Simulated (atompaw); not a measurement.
Plane-wave convergence, PAW (atompaw) potential for K (Z = 19)

K (Z = 19), PAW, made with atompaw 4.2.0.5 (LDA (PW92), scalar-relativistic). Core [Ne] 3s2, reference 3p6 4s1 4p0. Waves: 4s (bound): rc 3.00 bohr; 4s channel at 0.2 Ry: rc 3.00 bohr; 3p (bound): rc 1.90 bohr; 4p (bound, empty): rc 3.00 bohr; 3d channel at 0.25 Ry: rc 3.00 bohr. Local part: troulliermartins scheme with l = 3 at 0.5 Ry, radius 2.70 bohr. Core correction: smooth core density matched at 1.70 bohr. Augmentation charge: sinc compensation charge, radius 2.65 bohr; PAW radius 3.00 bohr; waves and projectors: custom polynom2 7 10 vanderbiltortho.

The pseudo-atom Hamiltonian at the reference potential is diagonalised in spherical Bessel functions j_l(qr) that vanish at 20 bohr, with q² up to the cutoff. All-electron valence levels (Ry): 4s -0.1784, 3p -1.3846, 4p -0.0616.

Problem. How do the lowest levels (Ry) of each channel move with the cutoff, and are there ghosts?

Solution.

```
cutoff (Ry)     s #1     s #2    s #3     p #1     p #2    p #3    d #1    f #1  Σ f·Δε (mRy)
          8  -1.0104  -0.1783  0.0083  -1.1052  -0.0612  0.0520  0.0153  0.0872        1677.0
         10  -1.0529  -0.1783  0.0083  -1.2819  -0.0613  0.0519  0.0153  0.0872         616.2
         12  -1.0650  -0.1784  0.0083  -1.3476  -0.0613  0.0519  0.0153  0.0872         222.0
         15  -1.0674  -0.1784  0.0083  -1.3782  -0.0613  0.0519  0.0153  0.0872          38.6
         18  -1.0677  -0.1784  0.0083  -1.3831  -0.0614  0.0518  0.0152  0.0872           9.0
         21  -1.0677  -0.1784  0.0083  -1.3844  -0.0614  0.0518  0.0152  0.0872           1.5
         25  -1.0678  -0.1784  0.0083  -1.3846  -0.0614  0.0518  0.0152  0.0872           0.1
         30  -1.0679  -0.1784  0.0083  -1.3846  -0.0614  0.0518  0.0152  0.0872           0.1
         35  -1.0680  -0.1784  0.0083  -1.3846  -0.0614  0.0518  0.0152  0.0872           0.1
        400  -1.0680  -0.1784  0.0083  -1.3846  -0.0614  0.0518  0.0152  0.0872           0.0
```

Result: ghost state, extra bound levels that the all-electron valence spectrum of the same l lacks: s at -14.5 eV (a true bound ghost makes a file unfit for plane-wave use); 10 mRy is reached at 18 Ry and 1 mRy at 25 Ry.

The atompaw run behind this took 2 s of wall time on one thread (processor not recorded).
